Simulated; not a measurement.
A structure relaxed at r2SCAN-D4/def2-SVP, charge 0, singlet:

Cartesian coordinates in Å:
```
S 4.7870 -7.6546 -3.7730
C 3.8962 -6.2619 -3.1527
C 2.8236 -5.6660 -3.8382
C 2.1614 -4.5700 -3.2936
C 2.5474 -4.0325 -2.0468
C 1.8653 -2.9150 -1.4886
C 1.2710 -1.9609 -1.0021
C 0.5791 -0.8540 -0.4349
C 1.0094 0.4704 -0.6739
C 0.3322 1.5490 -0.1188
C -0.8027 1.3468 0.6982
C -1.4969 2.4509 1.2677
C -2.0954 3.4002 1.7575
C -2.7922 4.5046 2.3290
C -3.8633 5.1130 1.6387
C -4.5420 6.1923 2.2028
C -4.1693 6.6841 3.4582
C -3.1095 6.0883 4.1503
C -2.4239 5.0085 3.5957
C -1.2333 0.0224 0.9375
C -0.5562 -1.0558 0.3820
C 3.6278 -4.6380 -1.3678
C 4.2904 -5.7334 -1.9099
H 4.0808 -7.7947 -4.9156
H 2.5019 -6.0613 -4.8062
H 1.3283 -4.1151 -3.8354
H 1.8861 0.6383 -1.3046
H 0.6737 2.5694 -0.3101
H -4.1514 4.7256 0.6581
H -5.3700 6.6540 1.6571
H -4.7044 7.5309 3.8972
H -2.8139 6.4685 5.1324
H -1.5954 4.5401 4.1330
H -2.1098 -0.1453 1.5683
H -0.8973 -2.0763 0.5735
H 3.9420 -4.2361 -0.4012
H 5.1232 -6.1864 -1.3639
```

(1) Give its formula, name or SMILES.

(2) Summarise the bond lengths by kind (pairs closer than 1.2 times the sum of covalent radii, bridged metal pairs left out).

## Answers

(1) `Sc1ccc(C#Cc2ccc(C#Cc3ccccc3)cc2)cc1`.

(2) 24 × C–C 1.22 to 1.43 Å; 1 × C–S 1.77 Å; 13 × C–H 1.09 Å; 1 × H–S 1.35 Å.

The r2SCAN-D4/def2-SVP relaxation behind this (37 atoms in its input) took 39 s of wall time on one NVIDIA H100 GPU, with 2 threads of AMD EPYC 7R13. Command: `dft run in.yaml --threads 2 --pin off --events-out ev --progress --plain --max-ram 32768MiB --backend cuda --devices 0, --max-vram 18GiB`. The host and GPU were shared, so the time is rough. The program was a development build.
